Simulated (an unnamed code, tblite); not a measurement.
Cost and result up the ladder for Ni diphenylporphyrin (C32H20N4Ni) (57 atoms). Charge 0, multiplicity 1. Geometry: r2SCAN-D4/def2-SVP.

```xyz
57

C     6.9679    3.3617   -0.4364
C     6.2421    3.0975   -1.6020
C     4.9856    2.4901   -1.5241
C     4.4407    2.1402   -0.2784
C     5.1758    2.4084    0.8872
C     6.4322    3.0158    0.8080
C     3.0991    1.4935   -0.1945
C     1.9662    2.2918   -0.0833
C     2.0285    3.7306   -0.0443
C     0.7439    4.1688    0.0684
C    -0.0861    2.9968    0.0968
N     0.6623    1.8420    0.0037
C    -1.4612    3.0590    0.2053
C    -2.2735    1.9428    0.2338
C    -3.7031    2.0260    0.3476
C    -4.1667    0.7453    0.3443
C    -3.0104   -0.1063    0.2280
N    -1.8452    0.6338    0.1601
C    -3.0993   -1.4934    0.1928
C    -4.4406   -2.1407    0.2790
C    -4.9821   -2.4918    1.5257
C    -6.2386   -3.0988    1.6064
C    -6.9676   -3.3618    0.4426
C    -6.4350   -3.0151   -0.8030
C    -5.1786   -2.4079   -0.8850
C    -1.9664   -2.2915    0.0804
C    -2.0287   -3.7302    0.0407
C    -0.7442   -4.1685   -0.0729
C     0.0858   -2.9964   -0.1009
N    -0.6626   -1.8416   -0.0070
C     1.4609   -3.0587   -0.2088
C     2.2733   -1.9425   -0.2363
C     3.7030   -2.0258   -0.3482
C     4.1666   -0.7452   -0.3442
C     3.0102    0.1064   -0.2294
N     1.8449   -0.6335   -0.1630
H     7.9512    3.8373   -0.4979
H     6.6559    3.3658   -2.5786
H     4.4139    2.2815   -2.4336
H     4.7526    2.1363    1.8590
H     6.9953    3.2201    1.7236
H     2.9496    4.3081   -0.0977
H     0.3676    5.1896    0.1287
H    -1.9309    4.0423    0.2722
H    -4.2603    2.9595    0.4198
H    -5.1916    0.3853    0.4133
H    -4.4080   -2.2844    2.4339
H    -6.6500   -3.3678    2.5839
H    -7.9509   -3.8371    0.5062
H    -7.0006   -3.2184   -1.7172
H    -4.7578   -2.1351   -1.8576
H    -2.9496   -4.3080    0.0943
H    -0.3678   -5.1893   -0.1338
H     1.9305   -4.0421   -0.2755
H     4.2604   -2.9594   -0.4197
H     5.1917   -0.3853   -0.4116
Ni   -0.0001    0.0002   -0.0014
```

The unnamed code on 2 threads of AMD EPYC 7R13 on a shared host and a share (18 GiB) of an NVIDIA H100 80GB HBM3; xTB runs through tblite. Times are rough, summed over both states, and most runs start from the orbitals of an earlier one. No level here is sound enough to serve as a yardstick. The other state is a doublet.

The xTB rows come from tblite. B3LYP takes the VWN-RPA correlation. Single mean-field runs in def2-SVP are fitted with def2-universal-jkfit. HOMO above LUMO, or a gap near zero within one spin, warns that the state may not be the lowest or that an electron is smeared out.

Run but left out: PBE-D4/def2-SVP (charge +1 doublet: an occupied level 0.00 eV above an empty one); r2SCANh-D4/def2-SVP, PBE0-D4/def2-SVP, ωB97M-V/def2-SVP (charge +1 doublet: ⟨S²⟩ 1.15 to 1.17, where a pure state has 0.75).

Raw xTB energies of ions are shifted by several eV.

| level | functions | wall time |
| --- | --- | --- |
| GFN2-xTB | 173 | – |
| GFN1-xTB | 193 | – |
| B3LYP-D4/def2-SVP | 635 | 48 s |
| r2SCAN-D4/def2-SVP (with forces) | 635 | 52 s |

Q: Estimate what each level gives for the vertical IE (eV).

A: 
| level | vertical IE (eV) | remarks |
| --- | --- | --- |
| GFN2-xTB | 11.56 | – |
| GFN1-xTB | 12.35 | – |
| B3LYP-D4/def2-SVP | 6.69 | restricted singlet, untested (singlet), spin-contaminated (⟨S²⟩ 1.01) (+1 doublet) |
| r2SCAN-D4/def2-SVP (with forces) | 6.73 | gap within one spin near zero (+1 doublet), restricted singlet, untested (singlet), spin-contaminated (⟨S²⟩ 0.95) (+1 doublet) |
